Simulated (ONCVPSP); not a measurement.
# protactinium (Pa) ONCV: all-electron and pseudo phase curves

```json
{
 "Element": "protactinium",
 "Generator": "ONCVPSP 4.0.1",
 "Type": "optimised norm-conserving Vanderbilt (ONCV)",
 "Functional": "LDA (Perdew-Zunger)",
 "Relativity": "scalar-relativistic",
 "Frozen core": "[Xe] 4f14 5d10",
 "Valence charge": "13",
 "Reference configuration": "5f2 6s2 6p6 6d1 7s1.75 7p0.25",
 "Partial waves": "6s+7s: rc 2.85 bohr, ncon 4, nbas 7, qcut 5.6 1/bohr, 3 projectors, debl 2.1 Ha; 6p+7p: rc 2.95 bohr, ncon 4, nbas 9, qcut 5.8 1/bohr, 2 projectors; 6d: rc 3.95 bohr, ncon 4, nbas 9, qcut 4.4 1/bohr, 1 projector; 5f: rc 1.45 bohr, ncon 3, nbas 6, qcut 8.3 1/bohr, local",
 "Local potential": "the f channel",
 "Core correction": "polynomial model core, fcfact 0.2"
}
```

The phase is arctan(r·R′/R) of the radial function R(r), unwrapped; energies in Ha, scanned from -3 to 5 Ha. A pole is an energy at which the radial function vanishes at the test radius. The pseudo phase is shifted by a multiple of π to meet the all-electron one at the reference energy, and phase errors are pseudo minus all-electron; the curves can meet again beyond the range given. Levels narrower than the energy grid can be missing from the lists of poles. Where the grid stepped over a known ghost or core level, its pole and its step of π were put in at the level’s energy.

```csv
channel,radius (bohr),reference energy (Ha),"poles, all-electron","poles, pseudo",unbroken range about the reference energy with phases within 0.05 rad,phase error 1 Ha above the reference energy (rad)
s,2.89,-0.17,"-1.65, 1.58","-1.65, 1.58",the whole range,-0.000
p,2.99,-0.05,"-0.70, 2.25","-0.70, -0.22, 2.25",-0.2 to 3.7,+0.002
d,4.01,-0.10,"0.06, 1.54, 3.90","0.05, 0.21, 1.64, 4.03",below 0.1,-3.064
f,1.47,-0.10,1.71,1.90,below 2.8,+0.010
```

Note: ghosts flagged at negative energy: s at -82.6 eV, p at -6.0 eV; GHOST(+) flagged for d at 4.9 eV. A true bound ghost makes a file unfit for plane-wave use.

Phases in the s channel:

| E (Ha) | all-electron | pseudo |
| --- | --- | --- |
| -2.98 | 1.375 | 1.375 |
| -2.76 | 1.361 | 1.361 |
| -2.54 | 1.341 | 1.341 |
| -2.32 | 1.313 | 1.313 |
| -2.10 | 1.261 | 1.261 |
| -1.88 | 1.061 | 1.061 |
| -1.66 | -1.542 | -1.542 |
| -1.44 | -1.757 | -1.757 |
| -1.22 | -1.834 | -1.834 |
| -1.00 | -1.906 | -1.906 |
| -0.78 | -2.002 | -2.002 |
| -0.56 | -2.162 | -2.162 |
| -0.34 | -2.490 | -2.490 |
| -0.12 | -3.193 | -3.193 |
| 0.10 | -3.929 | -3.929 |
| 0.32 | -4.282 | -4.282 |
| 0.54 | -4.449 | -4.449 |
| 0.76 | -4.544 | -4.544 |
| 0.98 | -4.607 | -4.607 |
| 1.20 | -4.653 | -4.653 |
| 1.42 | -4.689 | -4.689 |
| 1.64 | -4.721 | -4.721 |
| 1.86 | -4.752 | -4.752 |
| 2.08 | -4.782 | -4.782 |
| 2.30 | -4.817 | -4.817 |
| 2.52 | -4.859 | -4.859 |
| 2.74 | -4.918 | -4.918 |
| 2.96 | -5.014 | -5.014 |
| 3.18 | -5.208 | -5.210 |
| 3.40 | -5.759 | -5.766 |
| 3.62 | -6.871 | -6.882 |
| 3.84 | -7.379 | -7.384 |
| 4.06 | -7.560 | -7.564 |
| 4.28 | -7.649 | -7.652 |
| 4.50 | -7.703 | -7.705 |
| 4.72 | -7.739 | -7.742 |
| 4.94 | -7.766 | -7.769 |

Timing: the ONCVPSP run behind this took 6.3 s of wall time on one thread (processor not recorded).
